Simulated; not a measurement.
Reactions of C3H4FNO (`N=C(O)C=CF`).

Isolated molecules relaxed with PBE0-D4/def2-TZVP; ΔE leaves out vibrations. CCSD(T)/CBS adds triple-zeta CCSD(T) − MP2 to the extrapolated MP2 energy (def2 sets, frozen cores). This one scheme is used for every species, atoms too. Double bonds are as drawn, so ΔE can hold a change between cis and trans. DFT in def2-TZVPP. No spin–orbit coupling; open shells (•) take unrestricted orbitals. Spin–orbit coupling would lower the free atoms: a little for C, F, O. Elements past krypton have def2 core potentials. Bonds to I are less sure, by a few kJ/mol each and by 10 to 20 or more in all where they break to atoms, as the def2 sets lack core-valence functions. Each species was taken in one conformer, which may not be the lowest.

```csv
reaction,B2PLYP (eV),PBE-D4 (eV)
`N=C(O)C=CF` + `BB` → `BBC(=N)O` + `C=CF`,-0.03,-0.02
`N=C(O)C=CF` + H–F → `F/C=C/F` + `N=CO`,0.84,0.84
`N=C(O)C=CF` → 3 C• + F• + 4 H• + N• + O•,43.57,45.98
`N=C(O)C=CF` + NH₃ → `N=C(N)O` + `C=CF`,0.03,0.06
`N=C(O)C=CF` + HI → `F/C=C\I` + `N=CO`,0.37,0.38
```

(1) Give the CCSD(T)/CBS values in the same order. (Estimate.)

Largest T1 diagnostic: 0.015, for `BBC(=N)O`.

Answers

(1) Computed: -0.02, 0.97, 43.83, 0.10, 0.35 eV.

Wall-clock times of runs on species here (2 to 10 atoms): PBE0-D4/def2-TZVPP single point (11 runs), 0.15 to 2.8 s each; PBE0-D4/def2-TZVP vibrational analysis (9 runs), 1.2 s to 2.4 min each. They ran on 2 to 4 threads of various AMD EPYC, Arm Neoverse and Intel Xeon processors (where recorded). Some hosts were shared, so the times are rough. The program was a development build.
